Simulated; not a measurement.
`N[Si]N([SiH3])[SiH3]` + dimethylamine → `CN(C)[Si]N` + `[SiH3]N[SiH3]`  (ligand exchange at the Si–N bond)

Program: an electronic-structure code. Geometries: PBE0-D4/def2-TZVP. ΔE: electronic, gas phase. CCSD(T)/CBS adds triple-zeta CCSD(T) − MP2 to the extrapolated MP2 energy (def2 sets, frozen cores). This one scheme is used for every species. Functionals use def2-TZVPP. HSE06 is defined as in plane-wave codes. One conformer a species, not always the lowest.

(1) Is it downhill or uphill in electronic energy at CCSD(T)/CBS, and by how much? (Estimate.)

(2) What do these levels give: LDA (SPW92), BLYP-D4, HSE06-D4, ωB97X-V, PBE-QIDH, PBE, r2SCAN, PBE0, r2SCANh, r2SCAN0, HF/def2-SVP, SCS-MP2/def2-TZVPP? (Estimate.)

Largest T1 diagnostic among the species: 0.013.

## Answers

(1) Computed: Nearly level: ΔE = +0.3 kJ/mol.

(2) Computed: LDA (SPW92) -4.8, BLYP-D4 -0.7, HSE06-D4 1.2, ωB97X-V -1.0, PBE-QIDH -0.4, PBE -2.9, r2SCAN -1.8, PBE0 -2.1, r2SCANh -1.5, r2SCAN0 -1.1, HF/def2-SVP -2.0, SCS-MP2/def2-TZVPP -1.2 kJ/mol.

Leaving LDA and LC-ωPBE aside and taking each functional with its dispersion term where it has one, the values, not all of them listed here, spread over 5.9 kJ/mol, from B2PLYP to BHLYP-D4. The D4 term adds +6.0 kJ/mol with B3LYP and +3.2 kJ/mol with PBE0; it sums over pairs of atoms, weighted by their polarisabilities, and B3LYP, whose exchange is more repulsive, gets the larger term.

B3LYP here is the variant with VWN-RPA as its local correlation; programs differ in this.

Wall-clock times of runs on species here (10 to 13 atoms): BLYP-D4/def2-TZVPP single point (4 runs), 1.4 to 3.5 s each; BHLYP-D4/def2-TZVPP single point (4 runs), 1.7 to 6 s each; wB97X-V/def2-TZVPP single point (4 runs), 4.9 to 13 s each; PBE0-D4/def2-TZVP vibrational analysis (4 runs), 67 s to 4.2 min each. They ran on 2 to 4 threads of Arm Neoverse V1 (where recorded). Some hosts were shared, and the program was a development build.
